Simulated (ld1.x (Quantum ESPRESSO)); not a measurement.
Building the ultrasoft potential for Pt (PBE, fully relativistic).

Input for ld1.x (Quantum ESPRESSO) 7.5:

```
&input
   title='Pt', zed=78., rel=2, dft='PBE', iswitch=3,
   config='[Xe] 4f14 5d8 6s0 6p0', rel_dist='average',
   nld=7, rlderiv=3.10, eminld=-9.0, emaxld=5.0, deld=0.04
 /
 &inputp
   pseudotype=3, tm=.true., lloc=-2, rcloc=2.55,
   nlcc=.true.,
   which_augfun='PSQ', rmatch_augfun_nc=.true.,
   file_pseudopw='Pt.UPF', file_wfcaegen='ae.wfc', file_wfcncgen='nc.wfc', file_beta='beta', file_chi='chi', file_wfcusgen='us.wfc'
 /
8
6S  1  0   0.00   0.00  1.60  1.95  0.0
6S  1  0   0.00   0.45  1.60  1.95  0.0
6P  2  1   0.00   0.00  2.45  2.85  0.0
6P  2  1   0.00   2.15  2.45  2.85  0.0
5D  3  2   8.00   0.00  1.95  2.65  0.0
5D  3  2   0.00  -1.00  1.95  2.65  0.0
4F  4  3  14.00   0.00  0.80  1.00  0.0
4F  4  3   0.00  -5.95  0.80  1.00  0.0
 &test
   configts(1)='4f14 5d8 6s0 6p0'
 /
```

Command:

```bash
ld1.x < Pt.in > Pt.out
```

Output (shortened: banner, matrices, multipoles, cross overlaps and the repeated all-electron block are left out):

```
[... start of the log left out ...]
     Fully relativistic calculation: |psi|^2

     Wfc 6S LC norm =  0.99991569 SC norm =  0.00008277 missing  0.00000154

     Wfc 6P LC norm =  0.99994239 SC norm =  0.00005722 missing  0.00000039

     Wfc 6P LC norm =  0.99995048 SC norm =  0.00004550 missing  0.00000402

     Wfc 5D LC norm =  0.99978051 SC norm =  0.00021945 missing  0.00000004

     Wfc 5D LC norm =  0.99979508 SC norm =  0.00020446 missing  0.00000046

     Wfc 4F LC norm =  0.99873277 SC norm =  0.00126723 missing  0.00000000

     Wfc 4F LC norm =  0.99875912 SC norm =  0.00124088 missing  0.00000000
      Wfc-us  6S rcutus= 1.951  Estimated cut-off energy=    31.69 Ry
      Wfc-us  6S rcutus= 1.951  Estimated cut-off energy=    13.54 Ry
      Wfc-us  6P rcutus= 2.839  Estimated cut-off energy=     9.49 Ry
      Wfc-us  6P rcutus= 2.839  Estimated cut-off energy=     9.28 Ry
      Wfc-us  6P rcutus= 2.839  Estimated cut-off energy=    18.80 Ry
      Wfc-us  6P rcutus= 2.839  Estimated cut-off energy=    17.45 Ry
      Wfc-us  5D rcutus= 2.633  Estimated cut-off energy=    17.51 Ry
      Wfc-us  5D rcutus= 2.633  Estimated cut-off energy=    17.43 Ry
      Wfc-us  5D rcutus= 2.633  Estimated cut-off energy=    30.37 Ry
      Wfc-us  5D rcutus= 2.633  Estimated cut-off energy=    29.85 Ry
      Wfc-us  4F rcutus= 0.993  Estimated cut-off energy=   165.37 Ry
      Wfc-us  4F rcutus= 0.993  Estimated cut-off energy=   165.15 Ry
      Wfc-us  4F rcutus= 0.993  Estimated cut-off energy=   193.52 Ry
      l=   3 integral=    0.000002909 r(ikk)     2.734069540

 %%%%%%%%%%%%%%%%%%%%%%%%%%%%%%%%%%%%%%%%%%%%%%%%%%%%%%%%%%%%%%%%%%%%%%%%%%%%%%
     Error in routine compute_chi (1):
     chi too large beyond r_c
 %%%%%%%%%%%%%%%%%%%%%%%%%%%%%%%%%%%%%%%%%%%%%%%%%%%%%%%%%%%%%%%%%%%%%%%%%%%%%%

     stopping ...
```

The run stopped because the function χ = (ε − T − V_loc)φ does not vanish beyond the cutoff radius.

The run took about 0.14 s on one core of a shared server CPU.
